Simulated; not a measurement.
Input (CCSD(T)/def2-QZVPPD):
A basis named .json is the Basis Set Exchange file of that set.

Input:
```yaml
crystal:
  periodic: [false, false, false]
  atoms:
    - {symbol: Cs, position_ang: [-0.00000000, -0.00000000, -1.65715595]}
    - {symbol: I, position_ang: [0.00000000, 0.00000000, 1.71969014]}
basis:
  gaussian:
    orbitals: def2-QZVPPD.json
magnetization: {spin_polarized: true, initial_magnetization: 2}
correlation: {method: ccsd_t, electrons: outside_noble_gas}
```

End of the output:

```
determinant -8611.21689366 eV, -316.4563839497 hartree, with singles and doubles -8615.39462668 eV, -316.6099128062 hartree
determinant -8611.15904095 eV, -316.4542579016 hartree, with singles and doubles -8615.28277901 eV, -316.6058024803 hartree
determinant -8611.09043483 eV, -316.4517366731 hartree, with singles and doubles -8615.26601458 eV, -316.6051863987 hartree
determinant -8610.82794092 eV, -316.4420902000 hartree, with singles and doubles -8614.96382560 eV, -316.5940811584 hartree
determinant -8610.82454091 eV, -316.4419652518 hartree, with singles and doubles -8614.95881807 eV, -316.5938971354 hartree
determinant -8610.71220033 eV, -316.4378368117 hartree, with singles and doubles -8614.85764415 eV, -316.5901790621 hartree
determinant -8612.30167576 eV, -316.4962489565 hartree, with singles and doubles -8616.42057616 eV, -316.6476157541 hartree
determinant -8612.23329906 eV, -316.4937361592 hartree, with singles and doubles -8616.34945203 eV, -316.6450019907 hartree
13 core orbitals not correlated, not the lowest: weight in the atoms' cores, before any rotation towards them, 0.960 or more for the frozen orbitals, at most 0.026 for the correlated occupied ones
reference -8612.30167576 eV, -316.4962489565 hartree; 5, 3 occupied and 135, 137 virtual orbitals, 953 factors
second order -3.61721386 eV of doubles, -0.00000000 eV of singles
coupled cluster: 1.31 GiB planned
cycle   1  -4.11890169 eV  change   -1.3e-6 eV  update   3.4e-6
perturbative correction -0.15796321 eV, -0.0058050410 hartree
Total energy: -8616.57854067 eV, -316.6534208428 hartree
```

This state (charge 0, triplet) is run at the relaxed geometry of the species with charge 0 and multiplicity 1, and is a spin state other than that species' own.
